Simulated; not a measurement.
Start from `F[SiH2]C1=C[SiH2]1` and change one atom or group to get `[ZnH][C]1=C[SiH2]1`.

PBE0-D4/def2-TZVP geometries, multiplicity 1. Each molecule was computed in one conformer, which needn't be the lowest.

Scalar relativity is left out up to krypton.

```
                                          property  `F[SiH2]C1=C[SiH2]1`
             HOMO–LUMO gap (B3LYP/def2-TZVPP) / eV                  5.80
                LUMO energy (PBE0/def2-TZVPP) / eV                 -1.18
    size of the dipole moment (PBE/def2-TZVPP) / D                  1.59
               HOMO energy (B3LYP/def2-TZVPP) / eV                 -7.16
size of the dipole moment (ωB97M-V/def2-TZVPP) / D                  1.66
                 LUMO energy (PBE/def2-TZVPP) / eV                 -2.20
```

Give the same properties after the change, and the shifts. (Best estimate.)

The calculation gave: 
```tsv
property	`[ZnH][C]1=C[SiH2]1`	shift
HOMO–LUMO gap (B3LYP/def2-TZVPP) / eV	4.88	-0.92
LUMO energy (PBE0/def2-TZVPP) / eV	-1.21	-0.03
size of the dipole moment (PBE/def2-TZVPP) / D	0.52	-1.07
HOMO energy (B3LYP/def2-TZVPP) / eV	-6.32	0.84
size of the dipole moment (ωB97M-V/def2-TZVPP) / D	0.47	-1.19
LUMO energy (PBE/def2-TZVPP) / eV	-2.10	0.10
```

Dipoles are sizes alone; their direction can turn.

B3LYP here is the variant with VWN-RPA as its local correlation; programs differ in this.

Positive LUMOs are unbound, so they and the gaps depend on the basis.

Wall times of runs on species here (8 to 10 atoms): PBE0-D4/def2-TZVPP single point (2 runs), 2.9 to 4.7 s each; wB97M-V/def2-TZVPP single point (2 runs), 11 to 18 s each; PBE0-D4/def2-TZVP relaxation (2 runs), 26 s to 2.2 min each. They ran on 4 threads of Arm Neoverse N1 or Arm Neoverse V1. The hosts were shared, so the times are rough. The program was a development build.
